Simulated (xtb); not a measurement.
IIn, charge +1, quartet, geometry from GFN2-xTB of the parent state (such geometries of metal compounds can be far from the true shape) (a state made from the parent by changing its charge; the spin is typed, not shown lowest).

Input for xtb:
```
$ xtb mol.xyz --gfn 0 --chrg 1 --uhf 3 --json

# file mol.xyz
2

In    -0.00000000    -0.00000000    -1.69320062
I      0.00000000     0.00000000     1.56541190
```

Estimate the partial charges in atom order that GFN0-xTB (xtb 6.7.1) returns for this input.

In1 0.82, I2 0.18

Predict the total energy from GFN0-xTB.

-2.7350 Eh
